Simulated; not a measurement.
CH7NOSi2, SMILES `N[SiH2]C1O[SiH2]1`. Charge 0, multiplicity 1.

```xyz
12

N     2.0979   -0.9478    0.6433
Si    0.3830   -0.8698    0.6216
C    -0.3887    0.7651    0.1536
O    -0.1336    1.1566   -1.2740
Si   -1.7540    0.9030   -1.0275
H     2.6063   -0.8521   -0.2216
H     2.6094   -0.5324    1.4052
H    -0.0969   -1.1995    1.9910
H    -0.0989   -1.8588   -0.3780
H    -0.2413    1.6133    0.8261
H    -2.3617   -0.2776   -1.6769
H    -2.6218    2.0999   -1.0629
```

Problem. What are the harmonic wavenumbers in cm⁻¹ at PBE0-D4/def2-TZVP (finite differences of forces, unscaled)? (Estimate.)

Solution. The program gave: 68, 116, 161, 224, 300, 407, 483, 519, 620, 638, 680, 765, 787, 821, 860, 893, 914, 915, 938, 987, 1070, 1230, 1584, 2213, 2221, 2255, 2272, 3090, 3600, 3693.

Problem. Is this a minimum?

Solution. Yes, all 30 modes are real.

Problem. Give the ideal-gas thermochemistry at 298.15 K and 1 bar (rigid rotor, harmonic oscillator; point group C1, symmetry number 1).

Solution. Zero-point energy 211.3 kJ/mol; H(298) − E = 233.9 kJ/mol; entropy 356.5 J/(mol·K), of which translation 166.9, rotation 113.5, vibration 76.1; G(298) − E = 127.6 kJ/mol. Modes under 100 cm⁻¹ are hindered rotations or soft bends, so the harmonic entropy is rough.

Problem. Rotational constants (cm⁻¹)?

Solution. 0.2915, 0.05408, 0.0498.

Wall times of runs on this molecule (12 atoms): PBE0-D4/def2-TZVP relaxation, 34 s; PBE0-D4/def2-TZVP vibrational analysis, 10 min. They ran on 4 threads of Arm Neoverse V2 (where recorded). Some hosts were shared, so the times are rough. The program was a development build.
